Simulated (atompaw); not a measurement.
**Plane-wave convergence, PAW (atompaw) potential for iron**

atompaw 4.2.0.5 input, output lines left out:

```
Fe 26
GGA-PBESOL scalarrelativistic loggrid 1500 logderivrange -2 5 176
4 4 3 0 0 0
4 0 1
4 1 0
3 2 7
0 0 0
c
c
c
v
c
c
v
v
2
3.00 2.15 2.65 2.25
y
1.85
n
y
1.9
n
y
0.35
n
custom rrkj gramschmidtortho gaussian
bessel
3.00
3.00
3.00
3.00
1.30
1.30
```

The pseudo-atom Hamiltonian at the reference potential is diagonalised in spherical Bessel functions j_l(qr) that vanish at 20 bohr, with q² up to the cutoff. All-electron valence levels (Ry): 4s -0.3132, 4p -0.0604, 3d -0.2818.

How do the lowest levels (Ry) of each channel move with the cutoff, and are there ghosts?

```tsv
cutoff (Ry)	s #1	p #1	p #2	d #1	f #1	f #2	Σ f·Δε (mRy)
8	-0.3132	-0.0603	0.0523	0.0584	0.1095	0.2358	2381.5
15	-0.3132	-0.0604	0.0523	0.0578	0.1095	0.2358	2377.4
25	-0.3132	-0.0604	0.0523	0.0512	0.1095	0.2358	2330.9
40	-0.3132	-0.0604	0.0523	-0.2226	0.1095	0.2358	414.3
50	-0.3132	-0.0604	0.0523	-0.2734	0.1095	0.2358	58.6
70	-0.3132	-0.0604	0.0523	-0.2809	0.1095	0.2358	6.0
100	-0.3132	-0.0604	0.0523	-0.2816	0.1095	0.2358	1.2
140	-0.3132	-0.0604	0.0523	-0.2817	0.1095	0.2358	0.4
400	-0.3132	-0.0604	0.0523	-0.2818	0.1095	0.2358	0.0
```

Result: no extra level below or beside the all-electron valence levels (s, p, d, f tested); 10 mRy is reached at 60 Ry and 1 mRy at 110 Ry.

Timing: the atompaw run behind this took 4.5 s of wall time on one thread (processor not recorded).
